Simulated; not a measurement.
A nudged elastic band was laid between two geometries of CH₇BFN (11 atoms, charge 0, multiplicity 1).

These are results of an electronic-structure code, RKS PBE-D4/6-31G*, not measurements.

- movable images: 9
- climbing image: yes
- spring: 5.0 eV/Å²
- optimiser: quadratic models (default)
- start path: through a guess of the saddle point
- force threshold: 0.05 eV/Å
- iteration limit: 60
- end points: relaxed

Image 0:

```xyz
11
Properties=species:S:1:pos:R:3
B 0.011 -0.290 0.423
C -0.042 0.406 1.871
H -1.022 0.287 2.373
H 0.739 0.033 2.565
H 0.123 1.495 1.776
F 1.281 -0.300 -0.185
H -0.897 0.001 -0.350
N -0.250 -1.980 0.690
H -1.054 -2.344 0.165
H 0.596 -2.454 0.347
H -0.374 -2.221 1.682
```

Image 10:

```xyz
11
Properties=species:S:1:pos:R:3
B -0.137 -0.788 -0.968
C -0.036 0.109 2.944
H -0.416 0.935 3.564
H 0.859 -0.319 3.421
H 0.216 0.487 1.942
F 0.347 0.383 -0.489
H -0.585 -0.819 -2.087
N -0.107 -1.932 -0.157
H -0.461 -2.832 -0.470
H 0.248 -1.926 0.798
H -0.817 -0.664 2.860
```

Question: What changes between the two ends?

Answer: Bonds broken: B1–C2, N8–H11. Bonds formed: C2–H11. CH7BFN becomes BFH3N + CH4.

Question: What energy profile does the band end with?

Answer: The forces met the threshold. The highest image is number 3 of 0 to 10, 37.0 kcal/mol above the first end and 51.5 kcal/mol above the last; the last end lies 14.5 kcal/mol below the first. The profile has 2 maxima (images 1, 3) with wells between them (image 2): this band takes more than one step, which may be the mechanism or a detour left from its start path. Neighbouring images differ by up to 1.6 eV, so the band resolves the path poorly. A vibrational analysis at the climbing image gives one clearly imaginary mode, 1339i cm⁻¹: a first-order saddle point. The orbitals stay closed-shell, which can raise the energy where a bond breaks towards radicals; this wasn't checked here.

| image | path coordinate (Å) | energy (kcal/mol) | B1–C2 (Å) | N8–H11 (Å) | C2–H11 (Å) |
| --- | --- | --- | --- | --- | --- |
| 0 | 0.00 | 0.0 | 1.61 | 1.03 | 2.65 |
| 1 | 1.12 | 1.3 | 1.62 | 1.03 | 2.75 |
| 2 | 2.23 | 0.4 | 1.61 | 1.03 | 2.47 |
| 3 | 3.35 | 37.0 | 1.87 | 1.34 | 1.39 |
| 4 | 4.11 | 2.1 | 2.46 | 1.96 | 1.11 |
| 5 | 4.87 | -11.4 | 2.97 | 2.44 | 1.10 |
| 6 | 5.63 | -13.6 | 3.39 | 2.85 | 1.10 |
| 7 | 6.39 | -13.8 | 3.57 | 2.99 | 1.10 |
| 8 | 7.15 | -14.1 | 3.72 | 3.06 | 1.10 |
| 9 | 7.91 | -14.3 | 3.86 | 3.17 | 1.10 |
| 10 | 8.68 | -14.5 | 4.01 | 3.35 | 1.10 |

Question: What is the geometry of the highest image?

Answer: 
```xyz
11
Properties=species:S:1:pos:R:3
B 0.007 -0.496 0.246
C -0.082 0.178 1.991
H -1.012 0.218 2.587
H 0.781 -0.014 2.653
H 0.045 1.189 1.574
F 1.280 -0.214 -0.191
H -0.938 0.011 -0.323
N -0.241 -2.021 0.568
H -1.007 -2.494 0.087
H 0.601 -2.601 0.610
H -0.326 -1.121 1.555
```

Run time: 7.6 min on 1 thread of Arm Neoverse V1, with other jobs on the host, peak memory 0.12 GiB.
